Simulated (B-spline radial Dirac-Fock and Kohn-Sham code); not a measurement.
## Form factor and incoherent scattering function of La⁺

System: the La⁺ ion, configuration 1s2 2s2 2p6 3s2 3p6 3d10 4s2 4p6 4d10 5s2 5p6 5d1 6p1 (an excited configuration).

Model: relativistic Hartree-Fock (Dirac-Fock) wave functions, averaged over the configuration. Program: a radial atomic solver. f₀ is the Fourier transform of the spherical electron density, S the Waller-Hartree incoherent function, and s = sin θ/λ.

| s (Å⁻¹) | f₀ | S |
| --- | --- | --- |
| 0 | 56.000 | 0.000 |
| 0.09 | 52.450 | 3.611 |
| 0.12 | 50.570 | 5.112 |
| 0.14 | 49.274 | 6.132 |
| 0.17 | 47.290 | 7.654 |
| 0.21 | 44.640 | 9.624 |
| 0.26 | 41.485 | 11.971 |
| 0.32 | 38.123 | 14.565 |
| 0.39 | 34.806 | 17.176 |
| 0.48 | 31.243 | 19.904 |
| 0.59 | 27.548 | 22.720 |
| 0.72 | 23.893 | 25.776 |
| 0.88 | 20.455 | 29.221 |
| 1.08 | 17.531 | 32.890 |
| 1.33 | 14.990 | 36.367 |
| 1.63 | 12.386 | 39.355 |
| 2 | 9.548 | 42.145 |
| 2.45 | 7.115 | 44.780 |
| 3 | 5.557 | 47.206 |
| 3.68 | 4.611 | 49.380 |
| 4.51 | 3.736 | 51.226 |
| 5.53 | 2.774 | 52.686 |
| 6.78 | 1.954 | 53.719 |

f₀ starts at the number of electrons, 56, and has fallen to half at s ≈ 0.58 Å⁻¹. The sum of ⟨r²⟩ over the electrons is 79.99 bohr².

Values without a named source are computed, but for edge energies of neutral atoms, which are taken from tables.
